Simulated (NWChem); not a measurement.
|  | SMILES | formula | geometry optimised at |
|---|---|---|---|
| A | [TiH4] | TiH4 | PBE0/def2-SVP |
| B | C(C)(C)(C)[AsH2] | C4H11As | PBE0/def2-SVP |
| C | [Sn]([Br])[Br] | SnBr2, singlet | PBE0/def2-SVP |
| D | C1CC1Br | C3H5Br | PBE0/def2-SVP |

Problem. Rank by dipole moment, lowest first, as NWChem gives it at CAM-B3LYP/def2-SVP; def2 core potentials past Kr. Flexible species stand in one conformer each, which need not be the lowest.

Solution. A (0.00 D), B (1.03 D), D (1.75 D), C (3.19 D)
